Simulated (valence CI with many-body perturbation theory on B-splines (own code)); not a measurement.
**Db³⁹⁺: key properties**

Computed by relativistic CI+MBPT: six valence electrons over a frozen Dirac-Fock core [Kr] 4d10 4f14, a basis of 9 s, 9 p, 8 d, 6 f, 3 g, 1 h functions for each j, with the one-electron correlation potential Σ1 (screened to all orders), the two-electron term Σ2, the three-electron term Σ3, Breit, model QED; selected single and double excitations, second order for the rest, scaled by the run's own slope (own B-spline code, finite nucleus).

No measured spectrum was set against this ion. As an estimate, large intervals hold to a few tenths of a per cent, small ones and those within an open d or f shell to about a per cent. Among the levels kept, up to 340 cm⁻¹ of a level comes from second order outside the variational space, and about a tenth of that is noise between levels of different J, which matters for small intervals. The list stops below the first excitations out of the core. The start configuration was taken from a lighter ion of the sequence.

Levels are named by their leading jj configuration (3d3/2^4 stands for four electrons in 3d with j = 3/2), which in mixed levels can hold well under half, so a name can repeat and another be missing.

Rates and lifetimes use the calculated energies. Strong lines usually hold to 10 to 20 %, long lifetimes can be off by a factor of two.

(1) What is the ground level?

(2) Among levels below 2385100 cm⁻¹, which E1 lines absorb most strongly from the ground level?

(3) What are the static dipole polarisabilities of the lowest levels?

(4) Where does the other parity begin?

(5) Name the longest-lived excited levels whose lifetime is computed, and their main decay.

Answers

(1) (5s^2 5p1/2^2 5p3/2^2) J=2, composition 68 % 5s2 5p4 3P + 32 % 5s2 5p4 1D, g = 1.336.

(2) to (5s^2 5p1/2^2 5p3/2 5d5/2) J=3 at 6.656 nm, f = 0.945; to (5s 5p1/2^2 5p3/2^3) J=2 at 4.653 nm, f = 0.340; to (5s 5p1/2^2 5p3/2^3) J=1 at 4.491 nm, f = 0.259.

(3) (5s^2 5p1/2^2 5p3/2^2) J=2 0.0700; (5s^2 5p1/2^2 5p3/2^2) J=0 0.0700 bohr³, of which the core gives 0.0118.

(4) At (5s^2 5p1/2^2 5p3/2 5d3/2) J=2, 1166700 cm⁻¹.

(5) (5s^2 5p1/2^2 5p3/2 5d3/2) J=0 at 1183400 cm⁻¹ lives 2.92 s, mostly by M2 to (5s^2 5p1/2^2 5p3/2^2) J=2; (5s^2 5p1/2^2 5p3/2^2) J=0 at 56294 cm⁻¹ lives 195 ms, mostly by E2 to (5s^2 5p1/2^2 5p3/2^2) J=2; (5s^2 5p1/2^2 5p3/2 5d5/2) J=4 at 1412000 cm⁻¹ lives 7.36 μs, mostly by M1 to (5s^2 5p1/2^2 5p3/2 5d3/2) J=3.

Time and hardware: the run behind this needed 7.1 min (wall time) on one thread of Intel Xeon at 2.3 GHz. The host was shared, so the time is rough.
